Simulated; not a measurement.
The potassium ion K3+, 16 electrons, occupied as [Ne] 3s2 3p3.75 4s0.25 (fractional occupations, a model configuration). Calculated with a radial shooting solver on a logarithmic mesh with Libxc functionals: Dirac Kohn-Sham, PW91, spin-unpolarised, spherical densities, finite nucleus; open shells are shared between the two j in proportion to 2j + 1; Fermi nuclear charge, rms radius 3.4349 fm.

Unscreened Slater integrals over Kohn-Sham orbitals (hartree). Large and small components are both included. Empty in this configuration: 3d3/2.

integral,value
"F0(4s1/2,4s1/2)",0.30154
"F0(4s1/2,3p3/2)",0.37731
"G1(4s1/2,3p3/2)",0.034115
"F0(4s1/2,3p1/2)",0.37757
"G1(4s1/2,3p1/2)",0.033972
"F0(4s1/2,3s1/2)",0.38106
"G0(4s1/2,3s1/2)",0.024155
"F0(4s1/2,3d3/2)",0.36731
"G2(4s1/2,3d3/2)",0.055233
"F0(3p3/2,3p3/2)",0.70209
"F2(3p3/2,3p3/2)",0.35641
"F0(3p3/2,3p1/2)",0.70372
"G2(3p3/2,3p1/2)",0.35711
"F0(3p3/2,3s1/2)",0.72635
"G1(3p3/2,3s1/2)",0.48543
"F0(3p3/2,3d3/2)",0.64419
"F2(3p3/2,3d3/2)",0.31424
"G1(3p3/2,3d3/2)",0.39265
"G3(3p3/2,3d3/2)",0.23943
"F0(3p1/2,3p1/2)",0.70536
"F0(3p1/2,3s1/2)",0.72816
"G1(3p1/2,3s1/2)",0.48676
"F0(3p1/2,3d3/2)",0.64551
"G1(3p1/2,3d3/2)",0.39348
"F0(3s1/2,3s1/2)",0.75360
"F0(3s1/2,3d3/2)",0.66431
"G2(3s1/2,3d3/2)",0.30094
"F0(3d3/2,3d3/2)",0.59910
"F2(3d3/2,3d3/2)",0.28951

Run time: the calculation behind this needed 0.08 s (wall time) on one thread (processor not recorded).
